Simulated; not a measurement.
All-electron atom: the mendelevium ion Md3+ in [Rn] 5f12.

Calculated with a radial shooting solver on a logarithmic mesh with Libxc functionals: Dirac Kohn-Sham, PBE, spin-unpolarised, spherical densities, finite nucleus; open shells are shared between the two j in proportion to 2j + 1; Fermi nuclear charge, rms radius 5.89 fm (estimated from 0.836 A^(1/3) + 0.57 fm).

Energy parts (hartree):
total: -35809.4083
kinetic: 46421.8297
electron-nucleus: -94732.4242
Hartree: 13072.2045
exchange-correlation: -571.0184

Orbitals (lengths in bohr, moments of r in powers of bohr):
orbital     occ.  eigenvalue (hartree)       <r^4>   <1/r>
1s1/2          2             -5357.863   1.174e-07   146.4
2s1/2          2             -1038.942  0.00001510   37.89
2p1/2          2             -1006.854   8.324e-06   37.99
2p3/2          4             -780.5429  0.00001881   25.42
3s1/2          2             -270.5823   0.0005366   13.61
3p1/2          2             -255.5052   0.0004450   13.55
3p3/2          4             -202.1017   0.0008031   10.21
3d3/2          4             -178.3711   0.0004956   10.11
3d5/2          6             -168.1913   0.0005824   9.509
4s1/2          2             -73.28002     0.01041   5.839
4p1/2          2             -66.20737     0.01031   5.737
4p3/2          4             -51.64543     0.01736   4.593
4d3/2          4             -40.48765     0.01725   4.421
4d5/2          6             -37.91732     0.01976   4.209
4f5/2          6             -23.21450     0.01815   3.974
4f7/2          8             -22.49620     0.01935   3.894
5s1/2          2             -17.72922      0.1678   2.656
5p1/2          2             -14.78061      0.1924   2.546
5p3/2          4             -10.97578      0.3285   2.106
5d3/2          4              -6.65781      0.4994   1.888
5d5/2          6              -6.09585      0.5835   1.802
6s1/2          2              -3.34688       3.950   1.110
6p1/2          2              -2.45075       6.119  0.9918
6p3/2          4              -1.83890       12.25  0.8061
5f5/2    5.14286              -1.34959       3.174   1.303
5f7/2    6.85714              -1.26611       3.669   1.264
7s1/2          0              -0.91204       121.3  0.4381
6d3/2          0              -0.89138       51.73  0.5634
6d5/2          0              -0.84836       61.45  0.5353
7p1/2          0              -0.71014       213.2  0.3800
7p3/2          0              -0.61197       350.1  0.3348

The highest occupied level is 5f7/2 at -34.453 eV. Summed over all electrons, <r^2> = 47.63 bohr^2, which gives a Langevin (diamagnetic) susceptibility term of -37.7 x 10^-6 cm^3/mol. The electron density at the nucleus is 1.328e+07 e/bohr^3.

The calculation behind this took 0.21 s (wall time) on one thread (processor not recorded).
